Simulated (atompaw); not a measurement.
# Scattering properties, PAW (atompaw) potential for neptunium

```json
{
 "Element": "neptunium (Np)",
 "Generator": "atompaw 4.2.0.5",
 "Type": "PAW",
 "Functional": "PBEsol",
 "Relativity": "scalar-relativistic",
 "Frozen core": "[Xe] 4f14 5d10",
 "Valence charge": "15",
 "Reference configuration": "5f4 6s2 6p6 6d1 7s0 7p0 (charge +2)",
 "Partial waves": "6s (bound): rc 2.60 bohr; 7s (bound, empty): rc 2.45 bohr; 6p (bound): rc 3.00 bohr; 7p (bound, empty): rc 3.00 bohr; 6d (bound): rc 3.00 bohr; 6d channel at -0.1 Ry: rc 3.00 bohr; 5f (bound): rc 3.00 bohr; 5f channel at -0.6 Ry: rc 1.60 bohr",
 "Local potential": "troulliermartins scheme with l = 4 at 0 Ry, radius 2.30 bohr",
 "Core correction": "smooth core density matched at 2.30 bohr",
 "Augmentation charge": "besselshape compensation charge, radius 2.50 bohr; PAW radius 3.00 bohr; waves and projectors: custom polynom2 7 10 vanderbiltortho"
}
```

The phase is arctan(r·u′/u) with u = r·R(r), unwrapped; energies in Ry, scanned from -7 to 5 Ry. A pole is an energy at which the radial function vanishes at the test radius. The pseudo phase is shifted by a multiple of π to meet the all-electron one at the reference energy, and phase errors are pseudo minus all-electron; the curves can meet again beyond the range given. Levels narrower than the energy grid can be missing from the lists of poles.

```
channel  radius (bohr)  reference energy (Ry)  poles, all-electron       poles, pseudo  unbroken range about the reference energy with phases within 0.05 rad  phase error 1 Ry above the reference energy (rad)
      s           3.02                  -1.11          -4.61, 1.36  -4.61, -2.93, 1.49                                                            -2.9 to 3.4                                             +0.007
      p           3.02                  -0.74          -2.53, 3.15   -2.53, 0.18, 4.08                                                             below -0.2                                             -1.851
      d           3.02                  -1.05                -0.16         -0.16, 3.09                                                              below 1.6                                             -0.000
      f           3.02                  -1.29          -1.20, 2.87         -1.20, 3.77                                                              below 0.4                                             +0.001
```

Note: ghost state, extra bound levels that the all-electron valence spectrum of the same l lacks: s at -40.2 eV. A true bound ghost makes a file unfit for plane-wave use.

Phases in the s channel:

```
E (Ry)  all-electron  pseudo
 -7.00         1.421   4.562
 -6.52         1.412   4.553
 -6.04         1.401   4.542
 -5.56         1.384   4.525
 -5.08         1.347   4.488
 -4.60        -1.589   1.552
 -4.12        -1.750   1.390
 -3.64        -1.787   1.351
 -3.16        -1.825   1.302
 -2.68        -1.877  -1.864
 -2.20        -1.962  -1.957
 -1.72        -2.137  -2.134
 -1.24        -2.646  -2.646
 -0.76        -3.817  -3.814
 -0.28        -4.360  -4.354
  0.20        -4.545  -4.537
  0.68        -4.636  -4.628
  1.16        -4.693  -4.683
  1.64        -4.737  -4.724
  2.12        -4.775  -4.759
  2.60        -4.814  -4.791
  3.08        -4.859  -4.826
  3.56        -4.923  -4.868
  4.04        -5.032  -4.928
  4.52        -5.291  -5.029
  5.00        -6.208  -5.260
```

The phases are scanned on a grid, which can step over a narrow ghost, so a range of agreement may be shorter than given.

Time and hardware: the atompaw run behind this took 8.6 s on one thread (processor not recorded).
